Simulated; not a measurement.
All-electron atom: neutral lead in [Xe] 4f14 5d9.5 6s2 6p2 7s0.5 (fractional occupations, a model configuration).

Method: scalar-relativistic Kohn-Sham, BLYP, spin-unpolarised, spherical densities, point nucleus; computed with a radial shooting solver on a logarithmic mesh with Libxc functionals.

Energy parts (eV):
total: -568243.75
kinetic: 642538.88
electron-nucleus: -1418637.26
Hartree: 218390.92
exchange-correlation: -10536.28

Orbitals (lengths in bohr, moments of r in powers of bohr; <r^-3> diverges for s and p1/2):
| orbital | occ. | eigenvalue (eV) | <r^-3> |
|---|---|---|---|
| 1s | 2 | -88151.43 | - |
| 2s | 2 | -15770.65 | - |
| 2p | 6 | -13525.85 | 29580 |
| 3s | 2 | -3789.036 | - |
| 3p | 6 | -3145.588 | 6862 |
| 3d | 10 | -2489.980 | 832.8 |
| 4s | 2 | -861.1000 | - |
| 4p | 6 | -650.2885 | 1687 |
| 4d | 10 | -406.5261 | 181.1 |
| 5s | 2 | -148.5594 | - |
| 4f | 14 | -137.3742 | 36.71 |
| 5p | 6 | -90.0125 | 315.7 |
| 5d | 9.5 | -24.8850 | 21.72 |
| 6s | 2 | -14.5344 | - |
| 6p | 2 | -5.2011 | 24.13 |
| 7s | 0.5 | -1.2279 | - |

The highest occupied level is 7s at -1.228 eV. The density falls to 0.001 e/bohr^3 at r = 4.77 bohr. Summed over all electrons, <r^2> = 99.19 bohr^2, which gives a Langevin (diamagnetic) susceptibility term of -78.6 x 10^-6 cm^3/mol.

Cost: the run behind this took 0.24 s (wall time) on one thread (processor not recorded).
